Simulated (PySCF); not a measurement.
Calculation: PySCF 2.14.0 with B3LYP-D3(BJ)/def2-TZVP. Isolated molecules, 0 K electronic values unless said otherwise. 

Reference species (SMILES): `[c]1c[c]ccc1` (neutral, multiplicity 3; the triplet of m-benzyne, whose ground state is a singlet).

dipole moment: 0.85 D
highest occupied spin orbital: -6.32 eV

For a different molecule, also computed as a neutral triplet: the dipole moment is lower by 0.24 D; the highest occupied spin orbital lies higher, at -4.78 eV.

Problem. Which molecule is it? It is one of these.
A) `[CH]1C[CH]C1`
B) `C1=C[SiH]=C1`
C) `[CH2]O[CH2]`
D) `[CH2]C([CH2])=N`

Solution. C, `[CH2]O[CH2]`
